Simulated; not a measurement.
The numbers below are computed, except where a source is named.
All-electron atom: Rf VI in [Rn] 5f13.

Level of theory: Dirac Kohn-Sham, PBEsol, spin-unpolarised, spherical densities, point nucleus; open shells fill j = l - 1/2 first (a radial shooting solver on a logarithmic mesh with Libxc functionals).

Energy parts (eV):
part                       energy
total                 -1054845.39
kinetic                1415459.63
electron-nucleus      -2833332.65
Hartree                 379241.66
exchange-correlation    -16214.04

Orbitals (lengths in bohr, moments of r in powers of bohr; r(90%) holds 90 % of the orbital's charge):
orbital  occ.  eigenvalue (eV)   <1/r>      <r^2>  r(90%)       <r^4>
1s1/2       2        -157795.5   158.3  0.0001799  0.0211   9.762e-08
2s1/2       2        -31004.40   41.23   0.002596  0.0739  0.00001236
2p1/2       2        -29983.78   40.97   0.001734  0.0632   6.783e-06
2p3/2       4        -22777.08   26.31   0.002889  0.0792  0.00001647
3s1/2       2        -8162.447   14.67    0.01697   0.180   0.0004412
3p1/2       2        -7704.616   14.51    0.01505   0.172   0.0003660
3p3/2       4        -5991.249   10.61    0.02106   0.202   0.0006952
3d3/2       4        -5314.670   10.51    0.01555   0.179   0.0004257
3d5/2       6        -4997.377   9.846    0.01710   0.187   0.0005054
4s1/2       2        -2266.819   6.267    0.07697   0.374    0.008476
4p1/2       2        -2054.684   6.135    0.07569   0.374    0.008387
4p3/2       4        -1581.277   4.800     0.1008   0.429     0.01471
4d3/2       4        -1260.062   4.631    0.09716   0.429     0.01440
4d5/2       6        -1178.429   4.395     0.1046   0.445     0.01661
4f5/2       6        -755.1552   4.168    0.09260   0.433     0.01470
4f7/2       8        -731.9551   4.079    0.09596   0.440     0.01572
5s1/2       2        -582.1705   2.863     0.3080   0.739      0.1323
5p1/2       2        -492.9359   2.743     0.3260   0.765      0.1505
5p3/2       4        -365.5930   2.226     0.4341   0.883      0.2673
5d3/2       4        -238.3753   2.011     0.5120   0.973      0.3901
5d5/2       6        -219.7811   1.914     0.5543    1.01      0.4582
5f5/2       6         -76.5004   1.462     0.9516    1.39       1.639
5f7/2       7         -73.3548   1.423      1.003    1.43       1.830
6s1/2       2        -133.6950   1.218      1.405    1.59       2.789
6p1/2       2        -105.2849   1.101      1.673    1.74       4.036
6p3/2       4         -82.6057  0.8950      2.334    2.06       7.828

The highest occupied level is 5f7/2 at -73.355 eV. Summed over all electrons, <r^2> = 39.98 bohr^2, which gives a Langevin (diamagnetic) susceptibility term of -31.7 x 10^-6 cm^3/mol.

The calculation behind this took 0.2 s of wall time on one thread (processor not recorded).
